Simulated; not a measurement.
`[AlH2][O]C=S` + `[OH][GaH2]` → `[AlH2][O][GaH2]` + `OC=S` at 298.15 K and 1 bar (ligand exchange at the Al–O bond).

Calculated with an electronic-structure code (gas phase, PBE0-D4/def2-TZVP geometries, no zero-point term in ΔE). CCSD(T)/CBS is the MP2 limit (def2-TZVPP, def2-QZVPP) plus CCSD(T) − MP2 in def2-TZVPP, frozen cores. This one scheme is used for every species. For Ga outer-core shells are correlated without core-valence functions, which leaves a few kJ/mol of doubt a bond. Scalar relativity is left out up to krypton. One conformer a species, not always the lowest.

```
          species  CCSD(T)/CBS energy (Eh)  H − E (kJ/mol)  S (J/(mol·K))
   `[AlH2][O]C=S`               -754.82851           108.5          324.0
     `[OH][GaH2]`              -2000.92981            82.7          263.1
`[AlH2][O][GaH2]`              -2243.58748            99.5          328.0
           `OC=S`               -512.17609            94.1          260.5
```

H − E and S are ideal-gas, rigid-rotor, harmonic terms from PBE0-D4/def2-TZVP, for one conformer and one mirror image of each species. 1 Eh = 2625.50 kJ/mol, R = 8.31446 J/(mol·K).

**Question.** By hand: ΔE, ΔH, ΔS and ΔG.

**Answer.** ΔE = (-2243.58748) + (-512.17609) − (-754.82851) − (-2000.92981) = -0.00525 Eh = -13.8 kJ/mol. Δ(H − E) = 99.5 + 94.1 − 108.5 − 82.7 = 2.4, so ΔH = -11.4 kJ/mol. ΔS = 328.0 + 260.5 − 324.0 − 263.1 = 1.4 J/(mol·K). ΔG = -11.4 − 298.15 × (1.4)/1000 = -11.8 kJ/mol.

**Question.** By hand: the equilibrium constant, and the temperature at which ΔG would vanish if ΔH and ΔS stayed fixed.

**Answer.** log₁₀ K = −ΔG/(RT ln 10) = 2.1. ΔH and −TΔS have one sign here, so there is no such temperature. One of them is within its doubt of zero, so this could turn.

The number of gas molecules stays the same, so ΔS is small and ΔH decides. A doubt of 5 kJ/mol in ΔE shifts log₁₀ K by 0.9 here. Other conformers and mirror images would add mixing entropy, several J/(mol·K) or more a flexible species. These are equilibria of isolated gas molecules and say nothing of rates. Largest T1 diagnostic: 0.018 (customary marks: 0.02 for closed shells, 0.045 for open ones).

Wall-clock times of runs on species here (5 to 7 atoms): PBE0-D4/def2-TZVPP single point (4 runs), 1.1 to 2.3 s each; PBE0-D4/def2-TZVP relaxation (4 runs), 11 to 23 s each; CCSD(T)/def2-TZVPP single point (4 runs), 5 to 36 s each; PBE0-D4/def2-TZVP vibrational analysis (4 runs), 22 to 75 s each. They ran on 2 threads of various AMD EPYC, Arm Neoverse and Intel Xeon processors (where recorded). Some hosts were shared, so the times are rough. The program was a development build.
